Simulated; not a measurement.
Program: an electronic-structure code. Geometries: PBE0-D4/def2-TZVP. ΔE: electronic, gas phase. CBS: MP2 limit from def2 TZ/QZ plus the TZ coupled-cluster correction, frozen cores. Functionals use def2-TZVPP. For Ge outer-core shells are correlated without core-valence functions, which leaves a few kJ/mol of doubt a bond. Scalar relativity is left out up to krypton. One conformer a species, not always the lowest.

`C[Si](C)(C)[O][Cu]` + `CC(C)(C)[N]([GeH3])c1ccccc1` → `C[Si](C)(C)[N]([GeH3])c1ccccc1` + `CC(C)(C)[O][Cu]`  (redistribution)

```csv
level,ΔE (kJ/mol)
LDA (SPW92),31.9
PBE-D4,30.9
r2SCAN-D4,38.3
r2SCAN,38.0
PBE0,42.2
r2SCAN0,47.0
RPA@PBE/def2-TZVPP,52.5
MP2/CBS(def2),65.3
```

Question: What does CCSD(T)/CBS give? (An estimate is asked.)

Answer: The calculation gave: +56.2 kJ/mol. The listed levels differ from it by -24.3, -25.3, -17.9, -18.2, -14.0, -9.2, -3.7, 9.1 kJ/mol.

Largest T1 diagnostic among the species: 0.029, so the coupled-cluster value is less sure than usual.

From r2SCAN to r2SCAN0 (25 % exact exchange), in def2-TZVPP and without D4, ΔE moves by +9.0 kJ/mol. Leaving LDA and LC-ωPBE aside and taking each functional with its dispersion term where it has one, the values, not all of them listed here, spread over 24.4 kJ/mol, from PBE-D4 to PBE-QIDH.

Wall times of runs on species here (15 to 29 atoms): PBE0-D4/def2-TZVPP single point (4 runs), 3.3 to 22 s each on one NVIDIA H100 GPU, with 2 to 11 threads; PBE0-D4/def2-TZVP vibrational analysis (2 runs), 2.9 to 3 min each on one NVIDIA H100 GPU, with 2 threads. The processor was AMD EPYC 7R13. The hosts and some GPUs were shared, so the times are rough. The program was a development build.
